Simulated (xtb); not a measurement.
BrZn, charge +1, quintet, at a GFN2-xTB geometry of the parent state (such geometries of metal compounds can be far from the true shape) (a higher spin typed on purpose: for a closed-shell molecule this is an excited state).

Here is a job for xtb.
```
$ xtb mol.xyz --gfn 0 --chrg 1 --uhf 4 --json

# file mol.xyz
2

Zn    -0.00000000    -0.00000000    -1.16683428
Br     0.00000000     0.00000000     1.00014367
```

Problem. Give the partial charges in atom order at the level GFN0-xTB in xtb.

Solution. Zn1 0.17, Br2 0.83. GFN0-xTB takes these from a classical electronegativity-equilibration model, which sees the geometry and total charge but not the spin, so they don't describe the quintet's electron density. For ground-state ZnBr⁺, one expects zinc to be the more positive atom.

Problem. Predict the total energy from GFN0-xTB.

Solution. -1.8975 Eh
